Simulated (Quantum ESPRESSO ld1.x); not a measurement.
Md8+, 93 electrons, occupied as [Rn] 5f7.

Method: Dirac Kohn-Sham, relativistic LDA (MacDonald-Vosko exchange, VWN5 correlation), spin-unpolarised, spherical densities, point nucleus; open shells fill j = l - 1/2 first; computed with ld1.x of Quantum ESPRESSO 7.5.

Energy parts (eV):
| part | energy |
|---|---|
| total | -972174 |
| kinetic | 1264172 |
| electron-nucleus | -2569284 |
| Hartree | 345212 |
| exchange-correlation | -12274 |

Orbitals (lengths in bohr, moments of r in powers of bohr; r(max) is where P^2 peaks):
orbital	occ.	eigenvalue (eV)	<r^2>	<r^4>	r(max)
1s1/2	2	-145146.782	0.0001999	1.185e-07	0.006788
2s1/2	2	-28248.502	0.002898	0.00001527	0.04196
2p1/2	2	-27303.957	0.001955	8.495e-06	0.02909
2p3/2	4	-21242.785	0.003109	0.00001905	0.03924
3s1/2	2	-7442.685	0.01884	0.0005420	0.1192
3p1/2	2	-7018.437	0.01677	0.0004522	0.1097
3p3/2	4	-5585.408	0.02277	0.0008117	0.1296
3d3/2	4	-4949.235	0.01685	0.0004995	0.09875
3d5/2	6	-4674.722	0.01842	0.0005863	0.1039
4s1/2	2	-2093.813	0.08566	0.01050	0.2639
4p1/2	2	-1898.381	0.08448	0.01045	0.2591
4p3/2	4	-1506.642	0.1100	0.01754	0.2967
4d3/2	4	-1206.624	0.1066	0.01735	0.2828
4d5/2	6	-1137.168	0.1142	0.01986	0.2932
4f5/2	6	-739.918	0.1024	0.01809	0.2435
4f7/2	8	-720.392	0.1059	0.01928	0.2479
5s1/2	2	-586.890	0.3450	0.1657	0.5344
5p1/2	2	-505.622	0.3663	0.1897	0.5448
5p3/2	4	-401.217	0.4741	0.3174	0.6183
5d3/2	4	-283.490	0.5577	0.4576	0.6503
5d5/2	6	-267.615	0.5983	0.5266	0.6727
6s1/2	2	-180.226	1.445	2.880	1.079
6p1/2	2	-152.537	1.665	3.864	1.146
5f5/2	6	-133.186	0.9283	1.422	0.7638
5f7/2	1	-130.294	0.9624	1.528	0.7770
6p3/2	4	-129.765	2.149	6.388	1.308

The highest occupied level is 6p3/2 at -129.76 eV. The density falls to 0.001 e/bohr^3 at r = 2.76 bohr. For comparison, the ionisation energy in NIST's Atomic Spectra Database is 144 eV (theoretical). In exact Kohn-Sham theory the highest level is minus the ionisation energy, but local and semilocal functionals leave it too shallow, through self-interaction and a potential that decays too fast; potentials with the right tail come closer. Summed over all electrons, <r^2> = 34.20 bohr^2, which gives a Langevin (diamagnetic) susceptibility term of -27.1 x 10^-6 cm^3/mol.

Beside tabulated values, note that spin-unpolarised runs miss the spin-polarisation part of the exchange energy of open shells.

Run time: the calculation behind this needed 0.95 s of wall time on one thread of Intel Xeon at 2.6 GHz. The host was shared with other jobs, which can slow a run.
